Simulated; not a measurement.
Question: Charge is removed step by step from the 6p (averaged over the sub-levels emptied) level of neutral californium, starting from [Rn] 5f10 7s2. All-electron calculation, Dirac Kohn-Sham, LDA (Slater exchange, Perdew-Wang correlation), spin-unpolarised, spherical densities, point nucleus; open shells are shared between the two j in proportion to 2j + 1. Program: a radial shooting solver on a logarithmic mesh with Libxc functionals. At the starting occupation the eigenvalue is -25.768 eV. Estimate the energy to remove one whole electron from this level, the eigenvalue at the end, and how far E(n) bends from a straight line.

Answer: Delta-SCF 30.769 eV; final eigenvalue -36.025 eV; the deviation from the straight line is -1.285 eV at 0.5 electron removed, the largest on the grid computed. Slater's transition state (half an electron removed) gives 30.705 eV. Integrating minus the eigenvalue over the occupation (Janak's theorem) gives 30.769 eV. The mean slope of the eigenvalue, de/dn, is 10.3 eV per electron.

Cost: 11 timed runs behind this took 0.21 to 0.22 s of wall time each (median 0.22 s), on one thread (processor not recorded).
